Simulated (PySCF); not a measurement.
**Dipole polarisabilities along the alkaline earths, charge +2**

Calculated with PySCF 2.14 for the ground configurations, without spin-orbit coupling: coupled response for Hartree-Fock and DFT. Mean α in bohr³, C₆ of like pairs in atomic units.

```tsv
species	α UHF	α PBE	α PBE0	C₆ UHF	C₆ PBE	C₆ PBE0
Be²⁺ 1s2 (aug-cc-pCVTZ-DK, spin-free X2C)	0.04806	0.05175	0.05069	0.009854	0.01083	0.01055
Mg²⁺ [Ne] (aug-cc-pCVTZ, non-relativistic)	0.4180	0.4647	0.4492	0.4708	0.5331	0.5123
Ca²⁺ [Ar] (aug-cc-pwCVTZ-X2C, spin-free X2C)	3.230	3.309	3.273	10.59	10.91	10.76
Sr²⁺ [Kr] (aug-cc-pwCVTZ-X2C, spin-free X2C)	5.793	5.944	5.871	28.16	29.03	28.58
Ba²⁺ [Xe] (aug-cc-pwCVTZ-X2C, spin-free X2C)	10.55	10.77	10.65	76.49	78.25	77.17
Ra²⁺ [Rn] (aug-cc-pwCVTZ-X2C, spin-free X2C)	13.34	13.76	13.55	117.0	121.5	119.3
```
